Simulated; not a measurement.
Trial structure: C2H5Si (intended: SMILES [CH2][Si]C), positions of C1 and Si2 exchanged.

```xyz
8

C      0.1582    -0.2604     0.9490
Si     1.7271    -0.2963     0.0999
C     -1.3884     0.1234    -0.1140
H      2.5821    -0.7550     0.5769
H      2.0077     0.5595    -0.5022
H     -1.4471     1.1939    -0.3008
H     -1.3237    -0.3834    -1.0749
H     -2.3159    -0.1817     0.3661
```
Charge 0, spin multiplicity 2.

Task: Describe the outcome of relaxing it with PBE-D3(BJ)/def2-TZVP, unrestricted as run.

Result: After 24 energy evaluations the energy has fallen by 173.5 kcal/mol and it rearranges. Against the start: Newly counted as bonds: C1–C3 (1.92 → 1.45 Å). The end point (Cs): minimum.

Final geometry:
Distances (Å): C1–Si2 1.683, C1–C3 1.451, Si2–H4 1.491, Si2–H5 1.489, C3–H6 1.104, C3–H7 1.104, C3–H8 1.108; angles (°): Si2–C1–C3 174.8, C1–Si2–H4 122.9, C1–Si2–H5 122.1, H4–Si2–H5 115.0, C1–C3–H6 112.1, C1–C3–H7 112.1, C1–C3–H8 111.4, H6–C3–H7 107.7, H6–C3–H8 106.6, H7–C3–H8 106.7.

Another start of this set ends 24.6 kcal/mol lower at this level (the intended structure, SMILES [CH2][Si]C; Cs). At the end point <S²> = 0.77. Bonds are judged by distance (1.2 times the sum of covalent radii, 1.32 for bridging hydrogen, 1.5 where pieces are held stiffly; atoms across a flat four-ring of two O, N, S or halogen bridges, and doubly bridged s-block atoms, are not joined).
